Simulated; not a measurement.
The astatine ion At46+, 39 electrons, occupied as [Kr] 4d3.

Calculated with a radial shooting solver on a logarithmic mesh with Libxc functionals: scalar-relativistic Kohn-Sham, r2SCAN, spin-polarised, spherical densities, finite nucleus; open shells are filled with parallel spins first (spin-orbit coupling, left out, can overturn this in heavy ions); meta-GGA in the generalised Kohn-Sham scheme; Fermi nuclear charge, rms radius 5.5391 fm.

Energy parts (hartree):
| part | energy |
|---|---|
| total | -21416.4655 |
| kinetic | 24653.6887 |
| electron-nucleus | -50215.3157 |
| Hartree | 4465.2195 |
| exchange-correlation | -320.0581 |

Orbitals (lengths in bohr, moments of r in powers of bohr; r(90%) holds 90 % of the orbital's charge):
| orbital | occ. | eigenvalue (hartree) | r(90%) |
|---|---|---|---|
| 1s up | 1 | -3610.075 | 0.0281 |
| 1s down | 1 | -3610.075 | 0.0281 |
| 2s up | 1 | -723.8057 | 0.100 |
| 2s down | 1 | -723.5766 | 0.100 |
| 2p up | 3 | -628.1365 | 0.0960 |
| 2p down | 3 | -627.9498 | 0.0960 |
| 3s up | 1 | -237.3574 | 0.240 |
| 3s down | 1 | -237.2990 | 0.240 |
| 3p up | 3 | -209.9613 | 0.248 |
| 3p down | 3 | -209.8827 | 0.247 |
| 3d up | 5 | -183.9313 | 0.231 |
| 3d down | 5 | -183.7656 | 0.231 |
| 4s up | 1 | -108.4939 | 0.470 |
| 4s down | 1 | -107.9600 | 0.471 |
| 4p up | 3 | -98.40925 | 0.492 |
| 4p down | 3 | -97.88435 | 0.493 |
| 4d up | 3 | -88.01406 | 0.499 |
| 4d down | 0 | -87.48283 | 0.499 |

The highest occupied level is 4d up at -2395.0 eV. Spin moment in Bohr magnetons: 3.

The calculation behind this needed 0.14 s of wall time on one thread (processor not recorded).
